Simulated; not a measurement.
Reactions of BClH$_{7}$NSi$_{2}$, SMILES `BN([SiH3])[SiH2]Cl`.

Gas-phase electronic energies from the program, PBE0-D4/def2-TZVP geometries. CCSD(T)/CBS is the MP2 limit (def2-TZVPP, def2-QZVPP) plus CCSD(T) − MP2 in def2-TZVPP, frozen cores. This one scheme is used for every species. Functionals use def2-TZVPP. def2 core potentials past Kr. For Ge, In outer-core shells are correlated without core-valence functions, which leaves a few kJ/mol of doubt a bond. Scalar relativity is left out up to krypton. Each species was taken in one conformer, which may not be the lowest.

| reaction | CCSD/CBS(def2) (kJ/mol) | r2SCAN-D4 (kJ/mol) | HF/CBS(def2) (kJ/mol) |
| --- | --- | --- | --- |
| `BN([SiH3])[SiH2]Cl` + `[NH2][AlH][OH]` → `B[O][AlH][NH2]` + `[SiH3]N[SiH2]Cl` | -24 | -25 | -45 |
| `BN([SiH3])[SiH2]Cl` + `[OH][In]([F])[SH]` → `[F][In]([SH])[O][SiH3]` + `BN[SiH2]Cl` | -62 | -58 | -83 |
| `BN([SiH3])[SiH2]Cl` + HCl → `Cl[SiH2]Cl` + `BN[SiH3]` | -43 | -49 | -53 |
| `BN([SiH3])[SiH2]Cl` + `Cl[CH2][GeH3]` → `B[CH](Cl)[GeH3]` + `[SiH3]N[SiH2]Cl` | 99 | 93 | 105 |
| `BN([SiH3])[SiH2]Cl` + `O[SiH](Cl)Cl` → `[SiH3]O[SiH](Cl)Cl` + `BN[SiH2]Cl` | -66 | -63 | -83 |
| `BN([SiH3])[SiH2]Cl` + `BNCC` → `BN(B)CC` + `[SiH3]N[SiH2]Cl` | 19 | 23 | 12 |
| `BN([SiH3])[SiH2]Cl` + `C[SiH2]CF` → `C[SiH]([SiH3])CF` + `BN[SiH2]Cl` | 42 | 32 | 53 |

(1) Give the CCSD(T)/CBS values in the same order. (An estimate is asked.)

Largest T1 diagnostic: 0.016, for `[OH][In]([F])[SH]`.

Results:

(1) The calculation gave: -20, -59, -42, 98, -63, 21, 41 kJ/mol.

Wall-clock times of runs on species here (2 to 14 atoms): PBE0-D4/def2-TZVPP single point (18 runs), 0.2 to 8.5 s each; PBE0-D4/def2-TZVP vibrational analysis (14 runs), 1.5 s to 4.4 min each. They ran on 2 to 4 threads of various AMD EPYC and Arm Neoverse processors (where recorded). Some hosts were shared with other jobs. The program was a development build.
